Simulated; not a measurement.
Total energies of cis-Fe(H2O)2(hfac)2 (C10H6F12FeO6) from the program at PBE0-D4/def2-TZVP, gas phase (1 Eh = 27.2114 eV = 2625.5 kJ/mol). The reference geometry is relaxed at PBE-D4/def2-SVP.

```tsv
atom	x (Å)	y (Å)	z (Å)
Fe1	0.1735	-0.3556	-0.4098
O2	-0.0970	-1.8796	-2.0236
H3	0.8532	-1.9780	-2.2470
H4	-0.4103	-1.2381	-2.6983
O5	2.3390	-0.8530	-1.1100
H6	2.4509	-1.3873	-0.2881
H7	2.9647	-0.1096	-1.0225
O8	-1.5744	-0.5908	0.4704
C9	-1.8982	-1.3909	1.4048
C10	-3.3678	-1.2731	1.8490
F11	-4.1886	-1.5416	0.8132
F12	-3.6261	-0.0202	2.2733
F13	-3.6695	-2.1262	2.8529
C14	-1.0559	-2.3272	2.0442
C15	0.2953	-2.4651	1.6992
C16	1.1686	-3.4930	2.4343
F17	2.2392	-2.8827	2.9872
F18	1.6292	-4.4154	1.5598
F19	0.5018	-4.1390	3.4116
O20	0.9247	-1.8102	0.7952
H21	-1.4677	-2.9551	2.8414
O22	-0.1019	0.7374	-2.1206
C23	-0.0057	2.0044	-2.2593
C24	-0.4027	2.5045	-3.6591
F25	0.3669	1.9062	-4.5959
F26	-0.2616	3.8394	-3.7939
F27	-1.6881	2.1891	-3.9181
C28	0.4211	2.9285	-1.2925
C29	0.7826	2.5218	0.0098
C30	1.2503	3.5786	1.0275
F31	2.5251	3.3226	1.3986
F32	0.4801	3.5422	2.1304
F33	1.2085	4.8316	0.5247
O34	0.7749	1.3338	0.4639
H35	0.4657	3.9913	-1.5526
```

```json
{"state": "charge 0 quintet", "geometry": "reference", "energy (Eh)": "-3296.67300"}
{"state": "charge 1 sextet", "geometry": "reference", "energy (Eh)": "-3296.38030"}
{"state": "charge 1 sextet", "geometry": "relaxed at PBE-D4/def2-SVP", "energy (Eh)": "-3296.39949"}
{"state": "charge 0 singlet", "geometry": "relaxed at PBE-D4/def2-SVP", "energy (Eh)": "-3296.63130"}
{"state": "charge 0 triplet", "geometry": "relaxed at PBE-D4/def2-SVP", "energy (Eh)": "-3296.63302"}
{"state": "free Fe atom (quintet)", "geometry": "–", "energy (Eh)": "-1263.43543"}
{"state": "free O atom (triplet)", "geometry": "–", "energy (Eh)": "-75.01860"}
{"state": "free H atom (doublet)", "geometry": "–", "energy (Eh)": "-0.50104"}
{"state": "free C atom (triplet)", "geometry": "–", "energy (Eh)": "-37.80537"}
{"state": "free F atom (doublet)", "geometry": "–", "energy (Eh)": "-99.67617"}
```

Single mean-field runs in def2-TZVP are fitted with def2-universal-jkfit.

Question: Work out the vertical ionisation energy to the sextet.

Answer: E(charge 1 sextet) − E(charge 0 quintet) = -3296.38030 − (-3296.67300) = 0.29270 Eh = 7.96 eV. For comparison, −ε of the highest occupied level of the spin that leaves is 6.49 eV at this level, 1.47 eV less.

Question: How much does the charge 1 sextet relax, and what is the adiabatic ionisation energy?

Answer: Relaxation: -3296.38030 − (-3296.39949) = 0.01919 Eh = 0.52 eV. Adiabatic ionisation energy: 0.27351 Eh = 7.44 eV, without zero-point energy. 

Question: Which of the charge 0 states is lowest, and how far above it are the others?

Answer: The quintet. singlet: -3296.63130 − (-3296.67300) = 0.04170 Eh = 109.5 kJ/mol; triplet: -3296.63302 − (-3296.67300) = 0.03998 Eh = 105.0 kJ/mol.

Question: What is the binding energy per atom against free atoms?

Answer: Atoms: 1 × (-1263.43543) + 6 × (-75.01860) + 6 × (-0.50104) + 10 × (-37.80537) + 12 × (-99.67617) = -3290.72101 Eh. Binding: -3290.72101 − (-3296.67300) = 5.95199 Eh = 161.96 eV, or 4.63 eV for each of 35 atoms (no zero-point energy, no counterpoise term).

The restricted singlet is unstable towards broken spin symmetry in Hartree–Fock (as tested in another run); at PBE0-D4/def2-TZVP this wasn't settled.

Timing: 5 timed runs behind this (PBE0-D4/def2-TZVP single point; inputs of 35 atoms) needed 8 to 24 s of wall time each (median 14 s), on one NVIDIA H100 GPU, with 2 threads of AMD EPYC 7R13. Launch command: `dft run in.yaml --threads 2 --pin off --events-out ev --progress --plain --max-ram 22528MiB --backend cuda --devices 0, --max-vram 18GiB`. The hosts and some GPUs were shared, so the times are rough. The program was a development build.
